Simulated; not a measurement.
Program: an electronic-structure code.

Input:

```yaml
crystal:
  periodic: [false, false, false]
  atoms:
    - { symbol: W, position_ang: [-0.37046, -0.372306, 0.0] }
    - { symbol: H, position_ang: [0.213988, 0.286255, 1.425946] }
    - { symbol: H, position_ang: [1.284543, -0.048368, 0.0] }
    - { symbol: H, position_ang: [0.117335, 1.232261, 0.0] }
    - { symbol: F, position_ang: [-2.08272, 0.451238, 0.0] }
    - { symbol: Cl, position_ang: [0.493326, -2.505335, 0.0] }
    - { symbol: H, position_ang: [0.213988, 0.286255, -1.425946] }
basis:
  gaussian: { orbitals: def2-SVP }
hamiltonian:
  xc: revpbe
  dispersion: d4
md:
  timestep: 2.5
  n_steps: 25
  ensemble: npt_langevin
  temperature: 700.0
  initial_velocities: maxwell_boltzmann
  seed: 724977
  friction: 0.001
  pressure: 1.0
```

Command:

```bash
$ dft run input.yaml --threads 1 --pin off --max-ram 2048MiB --backend cpu --events-out ev --progress --plain --runs-dir out
```

**Question.** Does this input run?

**Answer.** The input was rejected before any iteration.

```
Error: invalid value for `basis.gaussian`: such a run doesn't read md.pressure; remove what it names
```

Run time: the revPBE-D4/def2-SVP dynamics run behind this (7 atoms in its input) lasted 0.02 s of wall time on one thread of Arm Neoverse V2. The host was shared with other jobs. The program was a development build.
